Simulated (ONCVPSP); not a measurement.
## Pseudopotential generation for uranium (U): ONCV, LDA (Perdew-Zunger), scalar-relativistic.

```json
{
 "Element": "U (Z = 92)",
 "Generator": "ONCVPSP 4.0.1",
 "Type": "optimised norm-conserving Vanderbilt (ONCV)",
 "Functional": "LDA (Perdew-Zunger)",
 "Relativity": "scalar-relativistic",
 "Frozen core": "[Xe] 4f14 5d10",
 "Valence charge": "14",
 "Reference configuration": "5f3 6s2 6p6 6d1 7s2",
 "Partial waves": "6s+7s: rc 2.20 bohr, ncon 4, nbas 7, qcut 5.6 1/bohr, 2 projectors; 6p: rc 2.65 bohr, ncon 4, nbas 8, qcut 6.3 1/bohr, 2 projectors, debl 0.5 Ha; 6d: rc 4.00 bohr, ncon 4, nbas 9, qcut 3.2 1/bohr, 2 projectors, debl 2.8 Ha; 5f: rc 1.45 bohr, ncon 4, nbas 8, qcut 14 1/bohr, 2 projectors, debl 4 Ha",
 "Local potential": "polynomial inside 1.05 bohr (lpopt 5, dvloc0 0 Ha)",
 "Core correction": "none"
}
```

In the p channel the program set the typed energies aside and used -0.859, 0.250 Ha.

All-electron outer shells of the reference configuration (LDA (Perdew-Zunger), scalar-relativistic, ld1.x):

| shell | level (eV) | outermost node (bohr) | outermost maximum (bohr) |
| --- | --- | --- | --- |
| 5d | -99.00 | 0.43 | 0.80 |
| 6s | -48.09 | 0.78 | 1.35 |
| 6p | -23.37 | 0.89 | 1.61 |
| 7s | -4.40 | 1.75 | 3.46 |
| 5f | -3.48 | 0.44 | 1.07 |
| 6d | -2.47 | 1.07 | 2.41 |

(1) Estimate the cutoffs (Ha) at which the residual kinetic energy of the hardest occupied pseudo-wave falls to 1 and 0.1 mHa per electron.

(2) What does a ghost test show?

(3) Which valence shell sets the plane-wave cutoff?

Results:

(1) 58 Ha and 68 Ha.

(2) Ghosts flagged at negative energy: s at -374.6 eV, p at -128.9 eV, d at -375.6 eV; no localised positive-energy state flagged. A true bound ghost makes a file unfit for plane-wave use.

(3) 5f: 58 Ha for 1 mHa per electron, against 11 Ha for 6s.

Its largest configuration-test error is -97 meV (5f4 6s2 6p6 6d0 7s2). 1 of 4 tests not solved or not reliable.

Run time: the ONCVPSP run behind this took 11 s of wall time on one thread (processor not recorded). The command was `oncvpsp.x < U.dat > U.out`.
